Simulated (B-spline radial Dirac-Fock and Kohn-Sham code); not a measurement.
Relativistic shifts of the levels of Ac⁴⁷⁺

System: the Ac⁴⁷⁺ ion, [Kr] 4d6.

Both columns are ΔSCF binding energies of the configuration average from a radial finite-basis atomic code: non-relativistic Hartree-Fock with a point nucleus, and Dirac-Fock with a finite nucleus and the Coulomb interaction alone, averaged over the two j levels with weights 2j+1.

```
shell  Hartree-Fock (eV)  Dirac-Fock (eV)  shift (eV)  shift (%)
   1s            96607.5         109720.1   +13112.59     +13.57
   2s            18642.6          22251.3    +3608.73     +19.36
   2p            18066.6          19315.4    +1248.83      +6.91
   3s             6314.7           7273.6     +958.89     +15.18
   3p             6042.5           6420.9     +378.40      +6.26
   3d             5544.5           5534.7       -9.89      -0.18
   4s             2934.1           3257.0     +322.88     +11.00
   4p             2803.7           2938.0     +134.27      +4.79
   4d             2582.8           2592.7       +9.90      +0.38
```

Relativity binds 1s, 2s, 2p, 3s, 3p, 4s, 4p, 4d more strongly, among those listed most of all 2s in relative terms, and 3d more weakly, because the contracted s and p shells screen the nucleus better.

Values without a named source are computed, but for edge energies of neutral atoms, which are taken from tables.
